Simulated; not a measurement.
Results of a calculation; reference values are marked as such.
All-electron atom: Au+ in [Kr] 4d10 4f14 5s1 5p6 5d10 5f1 (not the ground configuration). Code: a radial shooting solver on a logarithmic mesh with Libxc functionals. Model: scalar-relativistic Kohn-Sham, BP86, spin-polarised, spherical densities, point nucleus; open shells are filled with parallel spins first (spin-orbit coupling, left out, can overturn this in heavy ions).

Unscreened Slater integrals over Kohn-Sham orbitals (cm^-1). They are taken over the spin-up orbitals.

integral    value
F0(5f,5f)   23426
F2(5f,5f)   13273
F4(5f,5f)  8945.2
F6(5f,5f)  6651.8
F0(5f,5d)   29129
F2(5f,5d)  1996.5
F4(5f,5d)  447.03
G1(5f,5d)  412.36
G3(5f,5d)  234.54
G5(5f,5d)  160.28
F0(5f,5p)   29152
F2(5f,5p)  1072.3
G2(5f,5p)  74.228
G4(5f,5p)  48.952
F0(5f,4f)   29167
F2(5f,4f)  270.30
F4(5f,4f)  22.701
F6(5f,4f)  9.8390
G0(5f,4f)  12.435
G2(5f,4f)  12.779
G4(5f,4f)  9.3024
G6(5f,4f)  7.0465
F0(5d,5d)  136140
F2(5d,5d)   70499
F4(5d,5d)   46686
F0(5d,5p)  155200
F2(5d,5p)   76720
G1(5d,5p)   92270
G3(5d,5p)   57140
F0(5d,4f)  176660
F2(5d,4f)   41337
F4(5d,4f)   19248
G1(5d,4f)   13168
G3(5d,4f)   12581
G5(5d,4f)   10118
F0(5p,5p)  186500
F2(5p,5p)  100530
F0(5p,4f)  229830
F2(5p,4f)   71580
G2(5p,4f)   26890
G4(5p,4f)   22888
F0(4f,4f)  403490
F2(4f,4f)  200660
F4(4f,4f)  127830
F6(4f,4f)   92542

Derived for the open shells (J is the average intra-shell exchange parameter used in DFT+U). 5f: F4/F2 = 0.674, F6/F2 = 0.501, J = (286 F2 + 195 F4 + 250 F6)/6435 = 1119 cm^-1.

Timing: the run behind this took 0.51 s of wall time on one thread (processor not recorded).
